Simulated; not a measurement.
Z-matrix (Å, degrees):
```
C
O 1 1.401
H 1 1.098 2 110.3
H 1 1.097 2 113.9 3 -121.0
H 1 1.098 2 109.8 3 118.1
In 2 1.982 1 126.7 3 115.0
C 6 2.180 2 116.0 1 -0.3
H 6 1.709 2 111.1 1 179.1
F 7 1.387 6 111.6 2 -17.7
H 7 1.094 6 110.4 2 102.7
H 7 1.094 6 110.6 2 -138.0
```

Charge 0, multiplicity 1. In: def2 effective core potential.

(1) List the PBE/def2-TZVPP orbital energies in eV. (Estimate.)

Results:

(1) The calculation gave: Occupied: -659.83, -509.47, -270.98, -269.47, -121.87, -79.65, -79.33, -79.32, -29.88, -24.03, -18.95, -18.73, -18.70, -18.69, -18.66, -16.72, -15.65, -12.12, -11.78, -11.53, -10.34, -10.15, -9.99, -8.61, -8.21, -6.79, -5.84, -5.81. Lowest empty: -2.05, -1.33, -0.54, 0.54, 1.11, 1.38, 1.45, 2.19.
